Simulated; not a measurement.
HBeClSe, singlet, at a GFN2-xTB geometry (such geometries of metal compounds can be far from the true shape), with bond 4-3 at 1.4 times its length.

The input:
Input:
```yaml
crystal:
  periodic: [false, false, false]
  atoms:
    - {symbol: Be, position_ang: [0.60180635, -0.36690432, -0.21582035]}
    - {symbol: Cl, position_ang: [2.05693645, -1.09627886, -0.85564309]}
    - {symbol: Se, position_ang: [-1.05159874, 0.59670368, 0.41034645]}
    - {symbol: H, position_ang: [-1.84846373, -0.49567564, 1.87626982]}
basis:
  gaussian:
    orbitals: def2-SVP
hamiltonian:
  xc: hf
magnetization: {spin_polarized: false}
correlation: {active_space: {window: {electrons: 6, orbitals: 4}}}
```

**Question.** Estimate the total energy that CASSCF(6,4)/def2-SVP run with an electronic-structure code returns for this input.

**Answer.** -2874.190562 Ha

**Question.** Give the number of basis functions at the level CASSCF(6,4)/def2-SVP.

**Answer.** 64
